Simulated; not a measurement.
Two members of one family (Same ligands, another metal), computed with an electronic-structure code in the gas phase; def2 core potentials for W, no spin–orbit coupling. The two geometries come from different levels. The structures are stationary points that may keep the symmetry of their start. Remarks come from the PBE and PBE0 runs and from stability tests at other levels; not every state was tested.

First: WO3 (singlet, charge 0, PBE-D4/def2-TZVP geometry).

```xyz
4

W    -0.212    0.451    0.041
O    -0.304   -0.185   -1.573
O    -0.957   -0.731    1.071
O     1.473    0.465    0.460
```

```
              level  HOMO (eV)  LUMO (eV)  gap (eV)
    PBE-D4/def2-SVP      -7.17      -5.28      1.89
  PBE-D4/def2-TZVPD      -7.33      -5.56      1.77
revPBE-D4/def2-TZVP      -7.16      -5.38      1.78
   PBE0-D4/def2-SVP      -8.81      -4.69      4.13
  PBE0-D4/def2-TZVP      -8.84      -4.88      3.96
```

Metal–donor distances: 3 × O 1.74 Å. Remarks: restricted SCF unstable in HF.

Second: CrO3 (singlet, charge 0, PBE0-D4/def2-TZVP geometry).

```xyz
4

Cr    0.008   -0.038   -0.255
O     1.443   -0.458    0.195
O    -1.142   -0.993    0.201
O    -0.309    1.489   -0.141
```

Task: Estimate how these quantities change from the first to the second (second minus first).

Result: 
```json
{"level": "PBE-D4/def2-SVP", "Δ HOMO (eV)": "-0.27", "Δ LUMO (eV)": "-0.65", "Δ gap (eV)": "-0.38"}
{"level": "PBE-D4/def2-TZVPD", "Δ HOMO (eV)": "-0.37", "Δ LUMO (eV)": "-0.58", "Δ gap (eV)": "-0.21"}
{"level": "revPBE-D4/def2-TZVP", "Δ HOMO (eV)": "-0.40", "Δ LUMO (eV)": "-0.57", "Δ gap (eV)": "-0.16"}
{"level": "PBE0-D4/def2-SVP", "Δ HOMO (eV)": "-0.49", "Δ LUMO (eV)": "-0.54", "Δ gap (eV)": "-0.05"}
{"level": "PBE0-D4/def2-TZVP", "Δ HOMO (eV)": "-0.54", "Δ LUMO (eV)": "-0.38", "Δ gap (eV)": "0.16"}
```

Metal–donor distances: 3 × O 1.56 Å. Remarks: restricted SCF unstable in HF.

Cost: 18 timed runs behind this (inputs of 4 atoms) took 0.85 to 12 s of wall time each (median 2.2 s), on 2 to 4 threads of Arm Neoverse N1 or Arm Neoverse V2. Of these: PBE-D4/def2-SVP single point (2 runs), 0.85 to 0.9 s each on 2 to 4 threads; revPBE-D4/def2-TZVP single point (2 runs), 1.4 s each on 2 to 4 threads; PBE-D4/def2-TZVP relaxation, 7 s on 4 threads; PBE0-D4/def2-TZVP single point (6 runs), 2 to 12 s each on 2 to 4 threads. Each time covers all that its run computed. The hosts were shared, and the program was a development build.
